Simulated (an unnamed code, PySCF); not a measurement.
Pulling on the O5–H6 bond in H5InO (SMILES O.[InH3]) (multiplicity 1 held, fragments rigid). Energies count from the point at 0.965 Å.
Geometry at that point (charge 0, multiplicity 1):
```xyz
7

In    -0.361     0.173    -0.054
H     -0.821     0.512     1.579
H      0.369     1.417    -1.029
H     -0.946    -1.265    -0.843
O      1.836    -0.874     0.376
H      2.538    -0.386    -0.071
H      1.859    -1.772     0.026
```

Restricted levels (R-, RO-) in cc, def2 and unpolarised 6-31G sets keep to the state of the molecule at rest. Unrestricted levels (U-) break spin symmetry where that is lower. Active spaces are followed from a long bond inwards. Curves can end on different states.

Frozen-core correlation. Filled d and f shells under p-block atoms count as core. Rows in 3-21G carry no dispersion term and start afresh at each structure; the Pople sets are all-electron and without relativity.

The values were computed with the unnamed code (Gaussian basis) for Hartree–Fock, density functionals and correlated methods; PySCF for 3-21G rows. Values without a source in brackets are computed. In def2 rows elements past Kr take small-core potentials, without spin–orbit coupling.

```tsv
level	energy at R = 3.087 Å (kJ/mol)
R-HF/3-21G	937.9
U-HF/def2-TZVPP	382.3
R-PBE/def2-TZVPP	597.7
U-PBE/def2-TZVPP	485.5
R-B3LYP/def2-TZVPP	669.8
U-wB97X-V/def2-TZVPP	525.1
CASSCF(4,3)/def2-TZVPP	[?]
FIC-NEVPT4(SD) on CASSCF(4,3)/def2-TZVPP	527.1
FIC-MRCISD+Q on CASSCF(4,3)/def2-TZVPP	523.4
```

### Question
Some entries are withheld; supply them.

### Answer

- CASSCF(4,3)/def2-TZVPP, energy at R = 3.087 Å (kJ/mol): 449.7

Doubts at one or more of the structures used: a restricted determinant that unrestricted orbitals would lower (R-HF/3-21G, R-PBE/def2-TZVPP, R-B3LYP/def2-TZVPP); a spin-contaminated determinant (U-HF/def2-TZVPP, U-PBE/def2-TZVPP, U-wB97X-V/def2-TZVPP); active orbitals that take no part (CASSCF(4,3)/def2-TZVPP, FIC-NEVPT4(SD) on CASSCF(4,3)/def2-TZVPP, FIC-MRCISD+Q on CASSCF(4,3)/def2-TZVPP).

The unnamed code is an electronic-structure program.
